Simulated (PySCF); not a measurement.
Species: Si3O6 started as a ring, charge 0, multiplicity 1, gas phase. Level: ωB97X-D3(BJ)/def2-SVP // B3LYP-D3(BJ)/def2-SVP (PySCF). The multiplicity was assumed; other spin states weren't computed. The geometry has D3h symmetry (within 0.05 Å) and had no frequency check at the DFT level, so a distortion to lower symmetry isn't ruled out. 1 Ha = 27.2114 eV.

Relaxed geometry of the parent:
```xyz
9

Si     1.7408     0.0409     0.3075
Si    -0.8223     1.4374    -0.6198
Si    -0.9184    -1.4783     0.3122
O      0.7819     1.2587    -0.2658
O     -1.4820    -0.0348    -0.2618
O      0.7002    -1.2238     0.5277
O      3.2345     0.0761     0.5714
O     -1.5281     2.6709    -1.1516
O     -1.7065    -2.7469     0.5802
```

| state (all at the geometry of the parent) | total energy (Ha) |
|---|---|
| parent, N electrons | -1319.55953 |
| N − 1 electrons | -1319.11502 |
| N + 1 electrons | -1319.59776 |

The lowest singlet excitation (Tamm–Dancoff, same level and geometry) is 5.54 eV; the HOMO lies at -11.85 eV against the vacuum level. Excitations are Tamm–Dancoff values on a coarser integration grid. The basis has no diffuse functions, so Rydberg states are missing or too high.

Task: Work out the vertical ionisation energy, the vertical electron affinity and the fundamental gap. How much is the lowest singlet exciton bound, and how far is −ε(HOMO) from the ionisation energy?

Result: IE = E(N − 1) − E(N) = 0.44451 Ha = 12.10 eV. EA = E(N) − E(N + 1) = 0.03823 Ha = 1.04 eV. Both are measured against an electron at rest far away. Fundamental gap IE − EA = 11.06 eV. The basis has no diffuse functions, which puts the anion too high, so the affinity is too small and the gap too large. Exciton binding = fundamental gap − S1 = 11.06 − 5.54 = 5.52 eV for the lone molecule; screening in a film lowers it. IE − (−ε(HOMO)) = 12.10 − 11.85 = 0.25 eV, which is zero for the exact functional.
